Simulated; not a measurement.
Mulliken charges of CH5FSeSi, SMILES `FC[Se][SiH3]` from r2SCAN/def2-TZVPP (PBE0-D4/def2-TZVP geometry).

```json
{"atom": "F1", "x (Å)": "-0.172", "y (Å)": "1.818", "z (Å)": "-1.152", "charge (e)": "-0.213"}
{"atom": "C2", "x (Å)": "0.898", "y (Å)": "1.202", "z (Å)": "-0.560", "charge (e)": "0.069"}
{"atom": "Se3", "x (Å)": "0.920", "y (Å)": "-0.724", "z (Å)": "-0.875", "charge (e)": "-0.123"}
{"atom": "Si4", "x (Å)": "-0.796", "y (Å)": "-1.237", "z (Å)": "0.532", "charge (e)": "0.253"}
{"atom": "H5", "x (Å)": "0.865", "y (Å)": "1.395", "z (Å)": "0.512", "charge (e)": "0.091"}
{"atom": "H6", "x (Å)": "1.819", "y (Å)": "1.590", "z (Å)": "-0.997", "charge (e)": "0.091"}
{"atom": "H7", "x (Å)": "-0.739", "y (Å)": "-2.706", "z (Å)": "0.729", "charge (e)": "-0.055"}
{"atom": "H8", "x (Å)": "-0.588", "y (Å)": "-0.527", "z (Å)": "1.821", "charge (e)": "-0.062"}
{"atom": "H9", "x (Å)": "-2.117", "y (Å)": "-0.858", "z (Å)": "-0.027", "charge (e)": "-0.051"}
```

Question: By hand: the dipole of these point charges (1 e Å = 4.8032 D).

Answer: Σ q r = (0.213, -0.031, 0.253) e Å, of length 0.332 e Å = 1.59 D.

Question: How does the dipole of the full density compare? (Estimate.)

Answer: Computed: (0.126, 0.035, 0.244) e Å, 1.33 D; the point charges give 1.20 times that, at 18° from its direction.

Point charges leave out the atoms' own dipoles, such as those of lone pairs, and Mulliken's split depends on the basis, so the two needn't agree.

Wall-clock times of runs on this molecule (9 atoms): PBE0-D4/def2-TZVPP single point, 2.3 s; PBE0-D4/def2-TZVP relaxation, 32 s. They ran on 4 threads of AMD EPYC 7B13. The hosts were shared, and the program was a development build.
